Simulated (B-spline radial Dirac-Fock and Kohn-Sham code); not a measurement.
## Elastic scattering of 507 eV positrons by neutral actinium

Method: relativistic (Dirac) partial waves in the static field of the Dirac-Fock atom, without polarisation or absorption potentials. Computed with a B-spline atomic structure program.

| θ (°) | dσ/dΩ (Å²/sr) |
| --- | --- |
| 0 | 118 |
| 10 | 11.5 |
| 20 | 1.59 |
| 30 | 0.546 |
| 40 | 0.257 |
| 50 | 0.143 |
| 60 | 0.0891 |
| 70 | 0.0606 |
| 80 | 0.0440 |
| 90 | 0.0337 |
| 100 | 0.0269 |
| 110 | 0.0223 |
| 120 | 0.0190 |
| 130 | 0.0167 |
| 140 | 0.0151 |
| 150 | 0.0139 |
| 160 | 0.0132 |
| 170 | 0.0128 |
| 180 | 0.0126 |

The total elastic cross section is 5.96 Å², the first transport cross section 0.518 Å² and the second, weighted with (3/2) sin²θ, 0.955 Å². The mean deflection is ⟨1 − cos θ⟩ = 0.0869, and 2.1 % of the collisions scatter beyond 90°.
